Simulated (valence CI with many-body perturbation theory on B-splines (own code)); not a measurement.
# Questions on Rf⁹⁰⁺

Method: configuration interaction combined with many-body perturbation theory (CI+MBPT): four valence electrons over a frozen Dirac-Fock core [Ne], radial functions for each j: 11 s, 11 p, 10 d, 8 f, 5 g, 2 h, with the one-electron correlation potential Σ1 (screened to all orders), the two-electron term Σ2, the three-electron term Σ3, Breit, model QED; selected single and double excitations, second order for the rest, scaled by the run's own slope (own B-spline code, finite nucleus).

No measured spectrum was set against this ion. As an estimate, large intervals hold to a few tenths of a per cent, small ones and those within an open d or f shell to about a per cent. Among the levels kept, up to 670 cm⁻¹ of a level comes from second order outside the variational space, and about a tenth of that is noise between levels of different J, which matters for small intervals.

Levels are named by their leading jj configuration (3d3/2^4 stands for four electrons in 3d with j = 3/2), which in mixed levels can hold well under half, so a name can repeat and another be missing.

Rates and lifetimes use the calculated energies. Strong lines usually hold to 10 to 20 %, long lifetimes can be off by a factor of two.

(1) What is the ground level?

(2) How well does LS coupling describe the low levels?

(3) Name the longest-lived excited levels whose lifetime is computed, and their main decay.

(4) Among levels below 533.44 Ry, which E1 lines absorb most strongly from the ground level?

(5) Where does the other parity begin?

(6) What is the ionisation energy?

## Answers

(1) (3s^2 3p1/2^2) J=0, composition 67 % 3s²3p² ³P + 33 % 3s²3p² ¹S.

(2) Among the lowest 20 levels the leading LS term, summed over configurations, holds 58 % on average. For single configurations the figures are 53 % in LS and 91 % in jj coupling. Terms mix most in the J = 2 level at 224.40 Ry, where the leading one holds 26 %.

(3) (3s^2 3p1/2 3p3/2) J=2 at 145.46 Ry lives 255 ps, mostly by E2 to (3s^2 3p1/2^2) J=0; (3s^2 3p1/2 3d3/2) J=2 at 169.49 Ry lives 34.0 ps, mostly by E1 to (3s^2 3p1/2 3p3/2) J=2.

(4) to (3s^2 3p1/2 3d3/2) J=1 at 0.5187 nm, f = 1.67; to (3s 3p1/2^2 3p3/2) J=1 at 0.5388 nm, f = 0.119; to (3s^2 3p1/2 4s) J=1 at 0.1715 nm, f = 0.0655.

(5) At (3s 3p1/2^2 3p3/2) J=2, 166.76 Ry.

(6) 15754 eV; NIST lists 15800 ± 300 eV (theoretical).

Run time: the calculation behind this needed 1.9 min (wall time) on one thread of Arm Neoverse V2. The host was shared with other jobs.
